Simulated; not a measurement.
Reactions of CH5GaOS (`[OH][GaH][CH2]S`).

Program: an electronic-structure code. Geometries: PBE0-D4/def2-TZVP. ΔE: electronic, gas phase. CCSD(T)/CBS is the MP2 limit (def2-TZVPP, def2-QZVPP) plus CCSD(T) − MP2 in def2-TZVPP, frozen cores. This one scheme is used for every species, atoms too. For atomizations the MP2-based limit and the directly extrapolated one differ by several kJ/mol either way, and by 10 to 25 for some Ge, Se and Sn compounds, so smaller differences from it don't rank the levels. Open shells (•) are unrestricted, without spin–orbit coupling. Spin–orbit coupling would lower the free atoms: a little for C, O, S; clearly for Ga. For Ga, Ge outer-core shells are correlated without core-valence functions, so the limit isn't a true one: a few kJ/mol of doubt a bond, and 10 to 20 or more in all where bonds break to atoms. Scalar relativity is left out up to krypton. Each species was taken in one conformer, which may not be the lowest. Close contacts that the SMILES don't draw, and that count in the energies: S···Ga 2.67 Å in `[CH3][GaH][CH2]S`; Ga···S 2.62 Å in `S[CH2][GaH2]`; S···Ga 2.77 Å in `[F][GaH][CH2]S`.

Problem. Order these by ΔE at CCSD(T)/CBS, lowest first. (An estimate is asked.)
A. `[OH][GaH][CH2]S` + H–F → `[F][GaH][CH2]S` + H₂O
B. `[OH][GaH][CH2]S` + H₂ → `S[CH2][GaH2]` + H₂O
C. `[OH][GaH][CH2]S` + `[CH3][Ge]([CH3])([OH])[F]` → `[F][GaH][CH2]S` + `[CH3][Ge]([CH3])([OH])[OH]`
D. `[OH][GaH][CH2]S` + NH₃ → `[NH2][GaH][CH2]S` + H₂O
E. `[OH][GaH][CH2]S` + H₂O → `[OH][GaH][OH]` + CH₃SH
F. `[OH][GaH][CH2]S` + `[SiH3]BN[SiH3]` → `[OH][GaH][BH][SiH3]` + `[SiH3]NCS`
G. `[OH][GaH][CH2]S` + CH₄ → `[CH3][GaH][CH2]S` + H₂O
H. `[OH][GaH][CH2]S` → C• + Ga• + 5 H• + O• + S•

Solution. E (-16.1 kcal/mol), A (-6.9 kcal/mol), C (+1.5 kcal/mol), D (+3.8 kcal/mol), B (+10.0 kcal/mol), G (+17.5 kcal/mol), F (+49.6 kcal/mol), H (+696.5 kcal/mol).

Largest T1 diagnostic: 0.015, for `[OH][GaH][BH][SiH3]`.

Wall times of runs on species here (2 to 13 atoms): PBE0-D4/def2-TZVPP single point (17 runs), 0.05 to 6 s each on 2 to 4 threads; PBE0-D4/def2-TZVP vibrational analysis (15 runs), 0.15 s to 2.6 min each on 2 to 4 threads, plus one NVIDIA H100 GPU for one of the runs. They ran on various AMD EPYC, Arm Neoverse and Intel Xeon processors (where recorded). Some hosts and some GPUs were shared, so the times are rough. The program was a development build.
